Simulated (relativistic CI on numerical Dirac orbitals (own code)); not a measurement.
Radial parameters of Bh XXXV

Computed by Dirac-Coulomb-Breit CI, separate exchange-only KLI orbitals for each configuration, model QED, unscaled Slater integrals (own radial code, finite nucleus).

Slater integrals F^k, G^k are unscaled and averaged over j, outside the closed core [Kr] 4d10 4f14; ζ comes from projecting the Hamiltonian with its Breit term on Σ l·s of the shell.

- 5s²5p⁶5d⁵: F^2(5d,5d) = 181290, F^4(5d,5d) = 125670, ζ(5d) = 94807 cm⁻¹; <r>(5d) = 0.5717, <r^2>(5d) = 0.3677 (bohr units).
- 5s²5p⁶5d⁴5f: F^2(5d,5d) = 181300, F^4(5d,5d) = 125670, ζ(5d) = 95012, F^2(5d,5f) = 173220, F^4(5d,5f) = 118820, G^1(5d,5f) = 213610, G^3(5d,5f) = 138050, G^5(5d,5f) = 101370, ζ(5f) = 16939 cm⁻¹; <r>(5d) = 0.5716, <r^2>(5d) = 0.3676, <r>(5f) = 0.6054, <r^2>(5f) = 0.4156 (bohr units).
- 5s²5p⁵5d⁶: ζ(5p) = 960680, F^2(5d,5d) = 181360, F^4(5d,5d) = 125710, F^2(5p,5d) = 186730, G^1(5p,5d) = 229380, G^3(5p,5d) = 146930, ζ(5d) = 95154 cm⁻¹; <r>(5p) = 0.5247, <r^2>(5p) = 0.309, <r>(5d) = 0.5714, <r^2>(5d) = 0.3673 (bohr units).

Give the Racah parameters of the d shell in 5s²5p⁶5d⁵.

B = F²/49 − 5F⁴/441 = 2275 cm⁻¹ and C = 35F⁴/441 = 9973 cm⁻¹.

Averages of the first 10 configurations, taken without configuration mixing, which lowers the lowest level and can move excited configurations by several eV; other configurations of the list can lie among them:

```csv
Configuration,Parity,States,Average energy above the lowest level (eV)
5s²5p⁶5d⁵,even,252,60.6
5s²5p⁶5d⁴5f,odd,2940,265.6
5s²5p⁵5d⁶,odd,1260,295.2
5s²5p⁶5d³5f6s,odd,3360,508.9
5s²5p⁶5d⁴6p,odd,1260,400.6
5s²5p⁶5d³6s6p,odd,1440,644.2
5s²5p⁶5d³6s²,even,120,548.8
5s²5p⁶5d²5f6s²,odd,630,756.3
5s²5p⁶5d²6s²6p,odd,270,892.0
5p⁶5d⁷,even,120,986.3
```

The calculation behind this took 2.2 s of wall time on one thread of Arm Neoverse N1. The host was shared with other jobs.
